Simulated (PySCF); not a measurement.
C4H12InN, singlet, at a GFN2-xTB geometry (such geometries of metal compounds can be far from the true shape) (core potentials on In). Base run: PySCF with DF-PBE/def2-SV(P).

The PySCF input:
```python
from pyscf import gto, scf, dft

mol = gto.M(
    atom='''
In    0.06486858    0.13215336    1.38255029
H    -1.54920281    0.34384959    1.91885801
H     1.29642679    0.15918696    2.58123066
N     0.73747459    0.19131284   -0.52646452
C    -0.04867631   -0.15350304   -1.69586478
C    -0.07325489   -1.67007359   -1.93135855
C    -1.47259653    0.35094453   -1.47054705
C     0.55845677    0.54230855   -2.92326115
H     1.68088978   -0.17730769   -0.61737581
H    -0.48038868   -2.16874394   -1.04654254
H    -0.69051124   -1.91986139   -2.79145690
H     0.93510847   -2.04349435   -2.10634039
H    -2.06959259    0.25233002   -2.37370055
H    -1.43754285    1.40014155   -1.17260371
H    -1.93913753   -0.22438725   -0.66592114
H    -0.02923661    0.33170815   -3.81328128
H     0.58163908    1.61699186   -2.75872882
H     1.57709175    0.19682326   -3.08766106
''',
    basis='def2-sv(p)',
    ecp={'In': 'def2-sv(p)'},
    verbose=4,
    max_memory=1800,
)

mf = dft.RKS(mol)
mf.xc = 'pbe'
mf = mf.density_fit(auxbasis='def2-universal-jkfit')
mf.kernel()
```

The job was repeated with other settings on one machine. Differences are taken from the largest basis of the def2 family in the series, which isn't the basis-set limit (def2-TZVPP: -404.298099 Eh). The cheapest run took around 40 core-seconds (rough).

```
setting     basis functions  cost, times the cheapest (rough)  difference in total energy (mEh)
----------  ---------------  --------------------------------  --------------------------------
def2-SV(P)              120                                 1                            281.39
def2-SVP                156                                 1                            252.17
def2-TZVP               277                                 3                              4.41
def2-TZVPP              373                                 5                         reference
```

Times come from a shared machine, hold the start-up and are rough. Total energies converge more slowly with the basis than energy differences do.
